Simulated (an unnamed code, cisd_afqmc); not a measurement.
Species: C₂H₆O₂, charge 0, singlet. C2H6O2 (SMILES OCCO).
B3LYP-D3(BJ)/def2-TZVP minimum from the unnamed code:
```
C
H 1 1.0953
H 1 1.0969 2 108.93
O 1 1.4298 2 110.67 3 122.26
H 4 0.9616 1 109.39 2 -46.71
C 1 1.5126 2 109.53 3 -120.32
H 6 1.0911 1 109.77 2 60.26
H 6 1.0977 7 108.19 1 -118.97
O 6 1.4174 7 107.02 8 -119.62
H 9 0.9653 6 106.58 7 -171.43
```
Charge 0, spin multiplicity 1.

Total energies in cc-pVTZ, 26 correlated electrons, 4 frozen orbitals. Open shells are spin-unrestricted; no spin-orbit coupling. Correlated methods leave the cores frozen. No relativity. The Monte Carlo rows (phaseless AFQMC, CISD trial, step 0.005/hartree) carry one-sigma bars that omit the constraint's bias. Outlying blocks are dropped, and bars are widened where a walk drifts. Over all cases where full CI ran beside it in this data, AFQMC minus full CI had a median of +0.1 mEh and passed +0.4 mEh in a tenth of the cases.

| method | program | energy (Eh) | minus AFQMC/CISD (mEh) |
|---|---|---|---|
| HF | unnamed code | -229.02671 | 893.3 ± 0.4 |
| MP2 | unnamed code | -229.86096 | 59.0 ± 0.4 |
| CCSD | unnamed code | -229.88743 | 32.5 ± 0.4 |
| CCSD(T) | unnamed code | -229.91874 | 1.2 ± 0.4 |
| AFQMC/CISD | cisd_afqmc | -229.9200 ± 0.0004 | 0.0 |
